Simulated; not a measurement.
`B[CH](C)[GeH3]` + HBr → `B[CH]([GeH3])Br` + CH₄  (substitution at a C–C bond)

Program: an electronic-structure code. Geometries: PBE0-D4/def2-TZVP. ΔE: electronic, gas phase. CCSD(T)/CBS adds triple-zeta CCSD(T) − MP2 to the extrapolated MP2 energy (def2 sets, frozen cores). This one scheme is used for every species. DFT in def2-TZVPP. For Br, Ge outer-core shells are correlated without core-valence functions, which leaves a few kJ/mol of doubt a bond. Scalar relativity is left out up to krypton.

```csv
level,ΔE (kJ/mol),difference from CCSD(T)/CBS
PBE-D4,4.4,0.3
PBE0-D4,7.2,3.1
ωB97X-V,4.2,0.1
ωB97M-V,5.3,1.2
B2PLYP,0.5,-3.6
PBE,4.2,0.1
r2SCAN,3.1,-1.0
PBE0,7.0,2.9
HF/def2-TZVPP,-2.0,-6.1
MP2/def2-TZVPP,3.0,-1.1
CCSD/def2-TZVPP,6.0,1.9
CCSD(T)/def2-TZVPP,5.5,1.4
MP2/def2-QZVPP,2.4,-1.7
HF/CBS(def2),-1.6,-5.7
MP2/CBS(def2),1.7,-2.4
CCSD/CBS(def2),4.6,0.5
CCSD(T)/CBS,4.1,0
```

Largest T1 diagnostic among the species: 0.011.

In def2-TZVPP, CCSD(T) changes the Hartree–Fock value by +7.5 kJ/mol (the triples alone add −0.5 kJ/mol) and MP2 changes it by +5.0 kJ/mol.

CCSD(T)/CBS has its own doubt, a few kJ/mol and more with outer-core shells, so smaller differences from it don't rank the levels.

Wall-clock times of runs on species here (2 to 13 atoms): B97M-V/def2-TZVPP single point (3 runs), 1 to 12 s each; CCSD(T)/def2-TZVPP single point (4 runs), 0.55 s to 4.3 min each. They ran on 2 to 4 threads of AMD EPYC 7R13 or Arm Neoverse V1 (where recorded). Some hosts were shared, and the program was a development build.
